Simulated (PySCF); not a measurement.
Cl$_{2}$In, charge +1, singlet, at a GFN2-xTB geometry (such geometries of metal compounds can be far from the true shape) (core potentials on In).

The PySCF input:
```python
from pyscf import gto, scf, solvent

mol = gto.Mole()
mol.atom = '''
    In    0.000000    0.000000    0.000000
    Cl    0.000000    0.000000    2.299692
    Cl   -0.000000   -0.000000   -2.299692
'''
mol.basis = 'def2-svp'
mol.ecp = {'In': 'def2-svp'}
mol.charge = 1
mol.spin = 0
mol.verbose = 4
mol.build()

mf = scf.RHF(mol)
mf = mf.PCM()
mf.with_solvent.method = 'C-PCM'
mf.with_solvent.eps = 1.8819
mf.kernel()
mf.analyze()
```

What does this run give for the total energy, HOMO energy, nuclear repulsion energy, number of basis functions, HOMO-LUMO gap?


* **total energy**: -1107.7851 Eh
* **HOMO energy**: -15.98 eV
* **nuclear repulsion energy**: 197.5476 Eh
* **number of basis functions**: 62
* **HOMO-LUMO gap**: 12.15 eV
